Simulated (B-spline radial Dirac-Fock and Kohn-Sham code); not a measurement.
Compton profile of Bh³⁵⁺

System: bohrium as Bh³⁵⁺, configuration [Xe] 4f14 5d4 (predicted ground configuration).

Level of theory: the impulse approximation on Dirac-Fock densities; a B-spline atomic structure program. pz is in atomic units of momentum; subshell profiles are per electron, for a selection of subshells; open shells are spread over both j values by their weights.

```
 pz   J total   J 2s1/2   J 4s1/2   J 4d5/2   J 5d5/2
  0     3.413    0.0209    0.0878    0.0472    0.0892
0.4     3.404    0.0209    0.0872    0.0472    0.0892
0.5     3.399    0.0209    0.0868    0.0472    0.0892
0.6     3.393    0.0209    0.0864    0.0472    0.0892
0.8     3.377    0.0209    0.0854    0.0472    0.0892
  1     3.357    0.0209    0.0841    0.0472    0.0892
1.2     3.332    0.0208    0.0825    0.0472    0.0892
1.4     3.301    0.0208    0.0807    0.0472    0.0891
1.6     3.266    0.0208    0.0787    0.0472    0.0889
1.8     3.225    0.0208    0.0764    0.0472    0.0886
  2     3.178    0.0207    0.0740    0.0472    0.0880
2.5     3.041    0.0207    0.0673    0.0471    0.0855
  3     2.879    0.0206    0.0600    0.0470    0.0807
  4     2.525    0.0203    0.0450    0.0463    0.0632
  5     2.201    0.0199    0.0317    0.0446    0.0405
  7     1.749    0.0191    0.0151    0.0369    0.0115
 10     1.244    0.0174   0.00986    0.0198   0.00718
 15    0.6626    0.0139   0.00726   0.00402   0.00235
 20    0.3911    0.0102   0.00241   0.00222  0.000656
 30    0.1644   0.00453  0.000977   0.00153  0.000487
 40   0.08220   0.00171  0.000611  0.000558  0.000190
 60   0.02810  0.000496  7.00e-05  5.85e-05  2.02e-05
100  0.007238  0.000403  2.77e-05  1.43e-06    < 1e-6
```

J(0) = 3.413. The 5p3/2 subshell gives the largest part, 13 %.

Mean momentum ⟨p⟩ by subshell (a.u.): 1s1/2 155, 2s1/2 54.8, 2p1/2 70.1, 2p3/2 49.5, 3s1/2 26.1, 3p1/2 31.0, 3p3/2 24.9, 3d3/2 29.8, 3d5/2 28.3, 4s1/2 14.2, 4p1/2 16.0, 4p3/2 13.6, 4d3/2 15.4, 4d5/2 14.8, 4f5/2 16.5, 4f7/2 16.2, 5s1/2 8.15, 5p1/2 8.89, 5p3/2 7.92, 5d3/2 8.59, 5d5/2 8.35.

Values without a named source are computed, but for edge energies of neutral atoms, which are taken from tables.
